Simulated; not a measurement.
Th70+, configuration [Ar] 3d2 (the NIST ground configuration). Method: non-relativistic Kohn-Sham, PBE, spin-polarised, spherical densities, point nucleus; open shells are filled with parallel spins first (spin-orbit coupling, left out, can overturn this in heavy ions); relativity is left out, which matters for an element this heavy; computed with a radial shooting solver on a logarithmic mesh with Libxc functionals.

Radial electron density D(r) = 4 pi r^2 rho(r):

```
   r/bohr * D(r) (the largest magnitude, 148, reaches the edge; | marks zero)
 0.001329 |  *
  0.00165 |    *
 0.002048 |      *
 0.002541 |         *
 0.003179 |             *
 0.003946 |                  *
 0.004897 |                       *
 0.006078 |                             *
 0.007543 |                                   *
 0.009437 |                                        *
  0.01171 |                                          *
  0.01454 |                                          *
  0.01804 |                                        *
  0.02257 |                                       *
  0.02801 |                                         *
  0.03477 |                                                *
  0.04315 |                                                      *
  0.05355 |                                                     *
    0.067 |                                          *
  0.08315 |                              *
   0.1032 |                          *
   0.1281 |                             *
    0.159 |                           *
   0.1989 |                *
   0.2468 |     *
   0.3063 |*
   0.3802 *
   0.4718 *
```

D(r) has 3 maxima, at r = 0.0126, 0.0471, 0.139 bohr, and minima at 0.0219, 0.101 bohr, inside which lie 1.94, 10.89 electrons.

Time and hardware: the run behind this needed 0.08 s on one thread (processor not recorded).
